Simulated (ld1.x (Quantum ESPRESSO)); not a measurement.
## An odd input for ld1.x (Quantum ESPRESSO) 7.5 (W)

Command:

```bash
ld1.x < W.in > W.out
```

Input:

```
&input
   title='W', zed=74., rel=1, dft='PBE', iswitch=3,
   config='[Xe] 4f14 5d4 6s2 6p0',
   nld=3, rlderiv=2.85, eminld=-2.0, emaxld=5.0, deld=0.02
 /
 &inputp
   pseudotype=2, zval=7.5, tm=.true., lloc=-1, rcloc=1.65,
   nlcc=.true., new_core_ps=.true., rcore=0.95,
   file_pseudopw='W.UPF', file_wfcaegen='ae.wfc', file_wfcncgen='nc.wfc', file_beta='beta', file_chi='chi'
 /
3
6S  1  0   2.00   0.00  2.20  2.20  0.0
6P  2  1   0.00   0.00  2.60  2.60  0.0
5D  3  2   4.00   0.00  2.00  2.00  0.0
 &test
   configts(1)='5d4 6s2 6p0'
 /
```

Output:

```
Program LD1 v.7.5

 %%%%%%%%%%%%%%%%%%%%%%%%%%%%%%%%%%%%%%%%%%%%%%%%%%%%%%%%%%%%%%%%%%%%%%%%%%%%%%
     Error in routine ld1_readin (1):
     supplied (  7.50) and calculated (  6.00) valence charge do not match
 %%%%%%%%%%%%%%%%%%%%%%%%%%%%%%%%%%%%%%%%%%%%%%%%%%%%%%%%%%%%%%%%%%%%%%%%%%%%%%

     stopping ...
```

Task: This input was made by a single change from one that runs to its end. What was changed?

Result: The change: valence charge typed as zval=7.5. The program refuses the input: "ld1_readin: supplied (  7.50) and calculated (  6.00) valence charge do not match".
